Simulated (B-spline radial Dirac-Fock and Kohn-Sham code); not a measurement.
# Total and shell-resolved photoionisation of Be³⁺

System: the Be³⁺ ion, 1s1.

The run's input, task.json:

```json
{"items": [{
  "Z": 4,
  "q": 3,
  "cfg": [[1, 0, 1]],
  "A": 9,
  "rrms": 2.519,
  "do": ["binding", "quiet", "photo"],
  "hv": [40.81, 60, 71.0, 149.0, 371.0, 800, 834.0, 1110.0, 5020.0, 9720.0, 12000, 15000, 40000, 59318.2, 80000, 81800.0]
}]}
```

Command: `python xray_run.py task.json out`

Calculated with an atomic code on a B-spline grid, using relativistic photoionisation of the one electron in the potential of the finite nucleus, all multipoles.

Computed thresholds (eV): K 217.7.

| photon energy (eV) | total (b) | K (%) |
| --- | --- | --- |
| 371 | 91530 | 100.0 |
| 800 | 9905 | 100.0 |
| 834 | 8750 | 100.0 |
| 1110 | 3702 | 100.0 |
| 5020 | 32.40 | 100.0 |
| 9720 | 3.742 | 100.0 |
| 12000 | 1.865 | 100.0 |
| 15000 | 0.8888 | 100.0 |
| 40000 | 0.03314 | 100.0 |
| 59318.2 | 0.008770 | 100.0 |
| 80000 | 0.003200 | 100.0 |
| 81800 | 0.002969 | 100.0 |

Question: With what power of the photon energy does the total fall between 80000 and 81800 eV?

Answer: As E^-3.37. The non-relativistic Born limit for an s electron far above threshold is E^-3.5; near threshold and at relativistic energies the fall is slower.
